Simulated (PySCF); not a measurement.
Someone meant to run CASSCF(6,7)/STO-3G run with PySCF on C₄H₆Cl₂Si (SMILES C=C[Si](Cl)(Cl)C=C), singlet, geometry from GFN2-xTB.

The PySCF input:
```python
from pyscf import gto, scf, mcscf
import numpy

mol = gto.M(
    atom='''
C    -1.777418    1.998377    0.659700
C    -1.182345    1.340552   -0.323969
Si    0.008404   -0.105288   -0.091968
Cl    1.332365   -0.073163   -1.636966
Cl   -1.026209   -1.855867   -0.164366
C     0.944313   -0.055326    1.546160
C     1.339232    1.051604    2.157403
H    -2.458585    2.814320    0.475024
H    -1.609431    1.748307    1.694478
H    -1.392411    1.642163   -1.343857
H     1.175374   -1.007807    2.009000
H     1.139561    2.028899    1.749407
H     1.880504    1.030420    3.090387
''',
    basis='sto-3g',
    charge=0,
    spin=0,
    verbose=4,
)

mf = scf.RHF(mol)
mf.kernel()
mc = mcscf.CASSCF(mf, 54, 6)
mc.fix_spin_(ss=0.0)
mc.kernel()
occ = numpy.linalg.eigvalsh(mc.fcisolver.make_rdm1(mc.ci, mc.ncas, mc.nelecas))[::-1]
ss = mc.fcisolver.spin_square(mc.ci, mc.ncas, mc.nelecas)[0]
print('natural occupations', occ.round(4), ' <S^2>', round(ss, 4))
```

The log (banner, timings and long lists left out):

```

******** <class 'pyscf.scf.hf.RHF'> ********
method = RHF
initial guess = minao
damping factor = 0
level_shift factor = 0
DIIS = <class 'pyscf.scf.diis.CDIIS'>
diis_start_cycle = 1
diis_space = 8
diis_damp = 0
SCF conv_tol = 1e-09
SCF conv_tol_grad = None
SCF max_cycles = 50
direct_scf = True
direct_scf_tol = 1e-13
Set gradient conv threshold to 3.16228e-05
Initial guess from minao.
init E= -1348.31715497749
  HOMO = -0.287377219185047  LUMO = 0.083052981794854  gap/eV = 10.07992
cycle= 1 E= -1347.85789571236  delta_E= 0.459  |g|= 0.357  |ddm|= 4.51
  HOMO = -0.356767032166109  LUMO = 0.220996912463564  gap/eV = 15.72176
cycle= 2 E= -1347.92332587665  delta_E= -0.0654  |g|= 0.0804  |ddm|= 0.849
  HOMO = -0.353835081413546  LUMO = 0.246925208379258  gap/eV = 16.34752
cycle= 3 E= -1347.92640596193  delta_E= -0.00308  |g|= 0.0205  |ddm|= 0.171
  HOMO = -0.352599210691908  LUMO = 0.247122093269672  gap/eV = 16.31925
cycle= 4 E= -1347.92666171369  delta_E= -0.000256  |g|= 0.0059  |ddm|= 0.0594
  HOMO = -0.353169507781164  LUMO = 0.246476698057748  gap/eV = 16.31720
cycle= 5 E= -1347.92667313619  delta_E= -1.14e-05  |g|= 0.00128  |ddm|= 0.00923
  HOMO = -0.353157763029841  LUMO = 0.246433045265511  gap/eV = 16.31570
cycle= 6 E= -1347.92667459294  delta_E= -1.46e-06  |g|= 0.000468  |ddm|= 0.00393
  HOMO = -0.353062023826042  LUMO = 0.246505149905123  gap/eV = 16.31505
cycle= 7 E= -1347.92667471827  delta_E= -1.25e-07  |g|= 0.000114  |ddm|= 0.00119
  HOMO = -0.353088146994853  LUMO = 0.246478340823525  gap/eV = 16.31504
cycle= 8 E= -1347.92667472624  delta_E= -7.96e-09  |g|= 2.43e-05  |ddm|= 0.000291
  HOMO = -0.353085563337099  LUMO = 0.246479542860776  gap/eV = 16.31500
cycle= 9 E= -1347.92667472661  delta_E= -3.7e-10  |g|= 2.59e-06  |ddm|= 7.17e-05
  HOMO = -0.353086087371243  LUMO = 0.24647932359249  gap/eV = 16.31501
Extra cycle  E= -1347.92667472661  delta_E= -4.55e-12  |g|= 9.49e-07  |ddm|= 5.36e-06
converged SCF energy = -1347.92667472661
Traceback (most recent call last):
  File "input.py", line 30, in <module>
  File "site-packages/pyscf/mcscf/mc1step.py", line 870, in kernel
  File "site-packages/pyscf/mcscf/casci.py", line 878, in check_sanity
AssertionError
```

Question: Diagnose this run.

Answer: The active space reaches past the basis. The run stops with an error: `AssertionError`. Mend: 7 orbitals.
```diff
 mf.kernel()
-mc = mcscf.CASSCF(mf, 54, 6)
+mc = mcscf.CASSCF(mf, 7, 6)
 mc.fix_spin_(ss=0.0)
```
The mended run converges to -1348.02972 Eh.
